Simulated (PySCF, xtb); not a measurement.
Ga(H)2(Cl)(MeCN) (C₂H₅ClGaN), SMILES CC#N.[Cl][GaH2] (of its parts, which are bonded in the computed structure), neutral, multiplicity 1.

GFN2-xTB in xtb at its own geometry gives an orbital gap of 3.15 eV and a dipole moment of 8.26 D.

Geometry optimised at PBE-D3(BJ)/def2-SVP. The structure was generated by enumeration; whether it is a known compound was not checked.

Problem. What does PySCF with r2SCAN/def2-TZVP give? (Estimate from the structure and the level; the computed values follow.)

Solution. gap 4.55 eV (levels -6.32 and -1.77 eV), dipole 8.28 D.
